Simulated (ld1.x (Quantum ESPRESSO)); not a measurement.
neptunium PAW: all-electron and pseudo phase curves

ld1.x (Quantum ESPRESSO) 7.5 input, shortened:

```
&input
   title='Np', zed=93., rel=1, dft='PBE', iswitch=3,
   config='[Rn] 5f4 6d1 7s0 7p0'
 /
 &inputp
   pseudotype=3, lpaw=.true., tm=.true., lloc=-1, rcloc=2.20,
   nlcc=.true., new_core_ps=.true.,
   which_augfun='PSQ', rmatch_augfun_nc=.true.
 /
8
6S  1  0   2.00   0.00  1.95  2.25  0.0
7S  2  0   0.00   0.00  1.95  2.25  0.0
6P  2  1   6.00   0.00  2.60  3.25  0.0
7P  3  1   0.00   0.00  2.60  3.25  0.0
6D  3  2   1.00   0.00  2.40  3.15  0.0
6D  3  2   0.00   0.25  2.40  3.15  0.0
5F  4  3   4.00   0.00  1.50  1.65  0.0
5F  4  3   0.00  -0.30  1.50  1.65  0.0
 &test
   configts(1)='5f4 6s2 6p6 6d1 7s0 7p0'
 /
```

The phase is arctan(r·u′/u) with u = r·R(r), unwrapped; energies in Ry, scanned from -7 to 5 Ry. A pole is an energy at which the radial function vanishes at the test radius. The pseudo phase is shifted by a multiple of π to meet the all-electron one at the reference energy, and phase errors are pseudo minus all-electron; the curves can meet again beyond the range given. Levels narrower than the energy grid can be missing from the lists of poles.

Problem. For each channel, where are the poles, and over which energies does the pseudopotential scatter like the atom?

Solution.

| channel | radius (bohr) | reference energy (Ry) | poles, all-electron | poles, pseudo | unbroken range about the reference energy with phases within 0.05 rad | phase error 1 Ry above the reference energy (rad) |
| --- | --- | --- | --- | --- | --- | --- |
| s | 3.53 | -1.11 | -4.64, 0.13 | -4.64, 0.16 | below 1.3 | +0.003 |
| p | 3.53 | -0.75 | -2.67, 1.44 | -3.98, -2.68, 1.19 | -2.8 to 2.1 | -0.027 |
| d | 3.53 | -1.05 | -0.62, 3.48 | -0.62, 3.67 | the whole range | +0.000 |
| f | 3.53 | -1.29 | -1.25, 1.75 | -1.25, 1.75 | below 3.7 | +0.000 |

The ghost test of this file was not conclusive. Its overlap operator is not positive definite in a basis up to 400 Ry (lowest eigenvalue s -1.30, p -0.18), so the file is unfit for use: the generalised eigenproblem breaks down once the basis is large enough, and its test numbers describe a broken file.

Phases in the s channel:

| E (Ry) | all-electron | pseudo |
| --- | --- | --- |
| -7.00 | 1.449 | 1.449 |
| -6.48 | 1.442 | 1.442 |
| -5.96 | 1.434 | 1.434 |
| -5.44 | 1.424 | 1.424 |
| -4.92 | 1.406 | 1.406 |
| -4.40 | -1.728 | -1.728 |
| -3.88 | -1.753 | -1.753 |
| -3.36 | -1.780 | -1.780 |
| -2.84 | -1.821 | -1.820 |
| -2.32 | -1.893 | -1.893 |
| -1.80 | -2.076 | -2.076 |
| -1.28 | -3.044 | -3.043 |
| -0.76 | -4.390 | -4.389 |
| -0.24 | -4.636 | -4.633 |
| 0.28 | -4.736 | -4.729 |
| 0.80 | -4.806 | -4.790 |
| 1.32 | -4.885 | -4.834 |
| 1.84 | -5.022 | -4.793 |
| 2.36 | -5.489 | -7.553 |
| 2.88 | -7.124 | -7.531 |
| 3.40 | -7.586 | -7.652 |
| 3.92 | -7.714 | -7.729 |
| 4.44 | -7.776 | -7.776 |
| 4.96 | -7.815 | -7.809 |

Cost: the run behind this took 2.8 s of wall time on one thread (processor not recorded).
